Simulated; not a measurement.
Calculated with an electronic-structure code (gas phase, PBE0-D4/def2-TZVP geometries, no zero-point term in ΔE). CCSD(T)/CBS adds triple-zeta CCSD(T) − MP2 to the extrapolated MP2 energy (def2 sets, frozen cores). This one scheme is used for every species. Functionals use def2-TZVPP. B3LYP here is the variant with VWN-RPA as its local correlation; programs differ in this. HSE06 is defined as in plane-wave codes. For Se outer-core shells are correlated without core-valence functions, which leaves a few kJ/mol of doubt a bond. Scalar relativity is left out up to krypton. One conformer a species, not always the lowest.

`CB(F)F` + `C[SeH]` → `C[Se]B(F)F` + CH₄  (ligand exchange at a B–C bond)

(1) Is it downhill or uphill in electronic energy at CCSD(T)/CBS, and by how much? (Estimate.)

(2) What do these levels give: LDA (SPW92), PBE-D4, BLYP-D4, r2SCAN-D4, B3LYP-D4, HSE06-D4, PBE-QIDH, MP2/def2-SVP, CCSD/def2-TZVPP, MP2/def2-QZVPP, MP2/CBS(def2), CCSD/CBS(def2)? (An estimate is asked.)

Largest T1 diagnostic among the species: 0.012.

## Answers

(1) The calculation gave: Downhill: ΔE = -49.5 kJ/mol.

(2) The calculation gave: LDA (SPW92) -48.4, PBE-D4 -53.1, BLYP-D4 -52.5, r2SCAN-D4 -52.9, B3LYP-D4 -49.4, HSE06-D4 -49.6, PBE-QIDH -48.7, MP2/def2-SVP -50.6, CCSD/def2-TZVPP -45.4, MP2/def2-QZVPP -53.9, MP2/CBS(def2) -54.6, CCSD/CBS(def2) -46.3 kJ/mol.

Leaving LDA and LC-ωPBE aside and taking each functional with its dispersion term where it has one, the values, not all of them listed here, spread over 10.6 kJ/mol, from revPBE-D4 to CAM-B3LYP-D4. From r2SCAN to r2SCAN0 (25 % exact exchange), in def2-TZVPP and without D4, ΔE moves by +3.5 kJ/mol. The D4 term adds −4.8 kJ/mol with B3LYP and −2.6 kJ/mol with PBE0; it sums over pairs of atoms, weighted by their polarisabilities, and B3LYP, whose exchange is more repulsive, gets the larger term.

Wall times of runs on species here (5 to 8 atoms): revPBE-D4/def2-TZVPP single point (4 runs), 0.25 to 1.6 s each; PBE-D4/def2-TZVPP single point (4 runs), 0.3 to 2 s each; CAM-B3LYP-D4/def2-TZVPP single point (4 runs), 0.35 to 2.8 s each; r2SCAN-D4/def2-TZVPP single point (4 runs), 0.6 to 3.6 s each; PBE0-D4/def2-TZVP relaxation (4 runs), 0.85 to 24 s each; PBE0-D4/def2-TZVP vibrational analysis (4 runs), 1.7 s to 1.8 min each. They ran on 2 to 4 threads of Arm Neoverse V1 (where recorded). Some hosts were shared, so the times are rough. The program was a development build.
